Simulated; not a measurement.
CH7NOSi2 can be A, `C=N[SiH2]O[SiH3]`, or B, `N[Si]1(O)C[SiH2]1`.

Program: an electronic-structure code. Geometries: PBE0-D4/def2-TZVP. ΔE: electronic, gas phase. CCSD(T)/CBS adds triple-zeta CCSD(T) − MP2 to the extrapolated MP2 energy (def2 sets, frozen cores). Functionals use def2-TZVPP. B3LYP here is the variant with VWN-RPA as its local correlation; programs differ in this. Each species was taken in one conformer, which may not be the lowest.

(1) Which isomer does CCSD(T)/CBS put lower? Give the gap. (Estimate.)

(2) Give E(B) − E(A) in kcal/mol with CCSD/def2-TZVPP, B3LYP, B3LYP-D4, PBE-D4, PBE0-D4, CCSD(T)/def2-TZVPP, MP2/def2-TZVPP. (Best estimate.)

Largest T1 diagnostic: 0.013.

Results:

(1) The calculation gave: A, by 16.3 kcal/mol.

(2) Computed: CCSD/def2-TZVPP 19.7, B3LYP 20.4, B3LYP-D4 19.7, PBE-D4 7.3, PBE0-D4 8.4, CCSD(T)/def2-TZVPP 18.1, MP2/def2-TZVPP 16.2. None reverses the order clearly.

From PBE to PBE0 (25 % exact exchange), in def2-TZVPP and without D4, E(B) − E(A) moves by +1.1 kcal/mol. In def2-TZVPP, CCSD(T) changes the Hartree–Fock value by −16.3 kcal/mol (the triples alone add −1.6 kcal/mol) and MP2 changes it by −18.2 kcal/mol.

Wall times of runs on species here (12 atoms): PBE-D4/def2-TZVPP single point (2 runs), 2.9 to 3.1 s each; CCSD(T)/def2-TZVPP single point (2 runs), 2 to 3.6 min each. They ran on 4 threads of Arm Neoverse V1 or Intel Xeon Platinum 8259CL. The hosts were shared, and the program was a development build.
